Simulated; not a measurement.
`C=CB(C)N` → `BNC(=C)C`  (isomerisation)

Isolated molecules relaxed with PBE0-D4/def2-TZVP; ΔE leaves out vibrations. CCSD(T)/CBS is the MP2 limit (def2-TZVPP, def2-QZVPP) plus CCSD(T) − MP2 in def2-TZVPP, frozen cores. DFT in def2-TZVPP. B3LYP here is the variant with VWN-RPA as its local correlation; programs differ in this. One conformer a species, not always the lowest.

```
             level  ΔE (kJ/mol)
            PBE-D4         74.5
            B2PLYP         78.8
            r2SCAN         78.7
             B3LYP         77.8
    MP2/def2-TZVPP         79.9
SCS-MP2/def2-TZVPP         78.1
CCSD(T)/def2-TZVPP         80.3
      HF/CBS(def2)         79.6
```

(1) What does CCSD(T)/CBS give? (Best estimate.)

Largest T1 diagnostic among the species: 0.013.

Answers

(1) The program gave: +82.0 kJ/mol. The listed levels differ from it by -7.5, -3.2, -3.3, -4.2, -2.1, -3.9, -1.7, -2.4 kJ/mol.

CCSD(T)/CBS has its own doubt, a few kJ/mol and more with outer-core shells, so smaller differences from it don't rank the levels.

Wall-clock times of runs on species here (13 atoms): PBE-D4/def2-TZVPP single point (2 runs), 2.3 to 2.7 s each; PBE0-D4/def2-TZVP vibrational analysis, 2.8 min. They ran on 4 threads of Arm Neoverse V1 or Arm Neoverse V2. The hosts were shared, and the program was a development build.
